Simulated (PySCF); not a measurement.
Spectroscopy problems

Computed data (PySCF 2.14.0 with density-fitted response routines): coordinates at the GFN2-xTB level, shielding tensors at PBE0/pcSseg-1 (GIAO). Fast rotation and ring inversion assumed for equivalent nuclei, no solvent model, no relativistic terms, a single conformation.

δ = σ(ref) − σ, references computed at the same level: ¹H (σ = 31.72 ppm) and ¹³C (σ = 186.93 ppm) against TMS. Where no couplings were computed, multiplicities follow the n + 1 count of equivalent neighbours, and m marks all less simple cases (inequivalent or close neighbours, rings, F or P nearby). Shifts are as computed. Against solution values, carbons near 30 ppm lie about +3 ppm off and those near 130 ppm about +5 ppm. Of 1211 compounds with measured shifts, 218 miss one by over three times the rms of a fit or turn the order of signals round; such compounds aren't used in these exercises. OH and NH positions are gas-phase values without hydrogen bonding to other molecules.

Question: C2H8O3Si3. ¹H NMR (400 MHz, computed): δ 5.51 (d, 1H), 5.15 (d, 1H), 5.07 (s, 3H), 2.52 (br s, 1H), 1.87 (s, 1H), 0.20 (br s, 1H). ¹³C{¹H} NMR (computed): δ 97.7 (CH), 92.3 (C). Give a structure.

Answer: `[SiH2]([Si@](C#C)(O)O[SiH3])O`. Rings plus π bonds: 2 (no ring in the answer). 2 carbon signals for 2 carbons: no two carbons are equivalent. Carbon types of the structure: 1 × C, 1 × CH, leaving 7 H on heteroatoms. δC 97.7: terminal alkyne carbon; the triple bond shields along its axis, which puts it between sp3 and sp2 carbons. δC 92.3: alkyne carbon; the triple bond shields along its axis, which puts it between sp3 and sp2 carbons. δH 2.52, 0.20: hydrogen on an oxygen bonded to Si; labile proton, position sensitive to the medium. δH 1.87: hydrogen on a terminal alkyne carbon; it lies on the axis of the triple bond, in its shielding cone.

The shifts were computed for this structure.

Question: C7H12N2. ¹H NMR (300 MHz, computed): δ 5.98 (m, 1H), 5.31 (m, 1H), 5.26 (m, 1H), 3.47 (m, 1H), 3.45 (m, 1H), 2.97 (m, 1H), 2.87 (s, 3H), 1.94 (s, 3H). ¹³C{¹H} NMR (computed): δ 148.0 (CH), 144.8 (C), 120.6 (CH2), 63.2 (CH2), 60.9 (CH), 42.9 (CH3), 16.0 (CH3). What is it?

Answer: SMILES C=C[C@H]1CN(C)N=C1C. The formula gives 3 degrees of unsaturation (1 ring in the answer). 7 carbon signals for 7 carbons: no two carbons are equivalent. Carbon types of the structure: 1 × C, 2 × CH, 2 × CH2, 2 × CH3, which accounts for all hydrogens. δC 148.0: alkene CH; an sp2 carbon of a C=C bond. δC 144.8: C=N carbon. δC 120.6: terminal =CH2 carbon; as expected for a trigonal carbon in a double bond. δC 63.2: sp3 CH2 bonded to N; deshielded by the electronegative neighbour.

The shifts were computed for this structure.

Question: C7H12N2. ¹H NMR (500 MHz, computed): δ 7.12 (m, 1H), 3.80 (m, 1H), 3.55 (m, 2H), 3.43 (m, 1H), 2.84 (m, 2H), 2.37 (q, 2H), 1.14 (t, 3H). ¹³C{¹H} NMR (computed): δ 150.7 (C), 141.2 (CH), 79.7 (CH2), 47.1 (CH2), 35.7 (CH2), 27.8 (CH2), 16.2 (CH3). Give a structure.

Answer: SMILES C=CN1CCC(CC)=N1. The formula gives 3 degrees of unsaturation (1 ring in the answer). 7 carbon signals for 7 carbons: no two carbons are equivalent. Carbon types of the structure: 1 × C, 1 × CH, 4 × CH2, 1 × CH3, which accounts for all hydrogens. δC 150.7: C=N carbon. δC 141.2: alkene carbon bearing nitrogen; an sp2 carbon further deshielded by the attached heteroatom. δC 79.7: β carbon of an enol-ether or enamine type C=C; the O or N lone pair pushes π density onto this β carbon and shields it. δH 3.80, 3.43: hydrogen on a β carbon of an enol-ether or enamine type C=C; lone-pair donation from O or N shields it, upfield of ordinary alkene protons.

The shifts were computed for this structure.

Run times: 3 timed runs behind this (PBE0/pcSseg-1 NMR shielding; inputs of 16 to 21 atoms) took 37 to 99 s of wall time each, on one thread of Arm Neoverse V1 or Intel Xeon at 2.5 GHz (where recorded). Some hosts were shared with other jobs, which can slow a run.
